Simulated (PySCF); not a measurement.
Species: C₄H₉FGe.
Cartesian coordinates in Å at the PBE0-D3(BJ)/def2-SVP level; atoms count from 1:
```xyz
15
C4H9FGe angstrom
C      1.920    0.362    0.291
C      0.574    0.175   -0.371
Ge    -1.090    1.187    0.059
C     -1.657   -0.681   -0.294
C     -0.209   -1.105   -0.026
F     -0.077   -1.340    1.335
H      2.641   -0.408   -0.035
H      2.351    1.345    0.047
H      1.833    0.290    1.384
H      0.660    0.223   -1.471
H     -1.236    1.655    1.516
H     -1.554    2.299   -0.904
H     -1.931   -0.814   -1.351
H     -2.392   -1.192    0.343
H      0.134   -2.023   -0.538
```

Theory: TDDFT B3LYP/def2-SVPD, vertical, gas phase, core orbitals frozen in the response in PySCF 2.14.0, density-fitted response routines. Relativistic effects, spin–orbit coupling among them, are left out although an element past zinc is present.

Transition dipole moments from the ground state, in atomic units and in the frame of the coordinates above (overall signs are arbitrary), for the states with f of 0.002 or more among the lowest 7:

```
state  E (eV)      μx      μy      μz
   S1   6.493  -0.331   0.130   0.063
   S2   6.790  -0.300   0.129  -0.038
   S3   6.909  -0.039   0.689   0.105
   S4   7.175   0.110  -0.397  -0.005
   S5   7.306  -0.661   0.161   0.136
   S6   7.630  -0.352  -0.456  -0.103
   S7   7.696  -0.444   0.569   0.137
```

Task: Work out the oscillator strengths.

Result: f = (2/3) ΔE |μ|² with ΔE in hartree (27.2114 eV).

| state | \|μ\|² (au) | \|μ\| (D) | f |
| --- | --- | --- | --- |
| S1 | 0.131 | 0.92 | 0.021 |
| S2 | 0.108 | 0.84 | 0.018 |
| S3 | 0.487 | 1.77 | 0.082 |
| S4 | 0.170 | 1.05 | 0.030 |
| S5 | 0.481 | 1.76 | 0.086 |
| S6 | 0.342 | 1.49 | 0.064 |
| S7 | 0.540 | 1.87 | 0.102 |

Task: Which bond between heavy atoms lies closest to the direction of the S7 transition dipole?

Result: C2–Ge3, at 20° from it; next C4–C5 at 41°.

Task: What angle do the transition dipoles of S3 and S7 make?

Result: |cos θ| = |μa·μb| / (|μa| |μb|) = 0.83, so θ ≈ 34° (taken between 0 and 90°, since the signs are arbitrary).

Task: How is the summed strength of these states shared among x, y and z?

Result: (2/3) Σ ΔE μα² gives 0.173 for x, 0.218 for y and 0.012 for z, 0.403 in all.

Task: What peak molar absorption coefficient would the strongest computed level give as a lone Gaussian band 0.3 eV wide at half height?

Result: ε(max) = 2.175×10⁸ f / FWHM, with the width in cm⁻¹. S7: 2.175×10⁸ × 0.1018 / 2420 ≈ 9100 L mol⁻¹ cm⁻¹.

All these states lie below the vertical ionisation energy of 9.62 eV (ΔSCF).

One conformer stands for the species.

The TDDFT B3LYP/def2-SVPD run behind this (15 atoms in its input) took 2.2 min of wall time on one thread of Arm Neoverse V2, with a peak memory of 1 GiB. The host was shared, so the time is rough.
